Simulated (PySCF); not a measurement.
C₃H₂N, doublet, at a GFN2-xTB geometry; TPSS/cc-pVDZ (PySCF).

Starting point, a job that works:

Here is a job for PySCF.
```python
from pyscf import gto, scf, dft

mol = gto.Mole()
mol.atom = '''
    C    -0.15895887   -1.79696753    0.01837023
    C    -0.04522191   -0.51121592    0.00522611
    C     0.07111146    0.80388707   -0.00821806
    H    -1.12145639   -2.29501249    0.00644536
    H     0.70119490   -2.45587860    0.04212256
    N     0.17409677    1.96809562   -0.02011966
'''
mol.basis = 'cc-pvdz'
mol.spin = 1
mol.verbose = 4
mol.build()

mf = dft.UKS(mol)
mf.xc = 'tpss'
mf.kernel()
```

It converges to -170.20311 Eh.

Edit:
```diff
 mf = dft.UKS(mol)
-mf.xc = 'tpss'
+mf.xc = ',tpss'
 mf.kernel()
```

Predict the outcome of the edited job.

A comma was put ahead of the name, which keeps the correlation part alone. The run ends without an error, but with the wrong result: -147.71010 Eh against -170.20311 Eh for the correct input (22.49 Eh). Signs: functional in use ,tpss in place of tpss; <S^2> 0.75 in place of 0.77.

Edit:
```diff
 mf = dft.UKS(mol)
-mf.xc = 'tpss'
+mf.xc = 'tpss,'
 mf.kernel()
```

What happens when this is run?

A comma was put behind the name, which keeps the exchange part alone. The run ends without an error, but with the wrong result: -169.33016 Eh against -170.20311 Eh for the correct input (547.8 kcal/mol). Signs: functional in use tpss, in place of tpss; <S^2> 0.79 in place of 0.77.
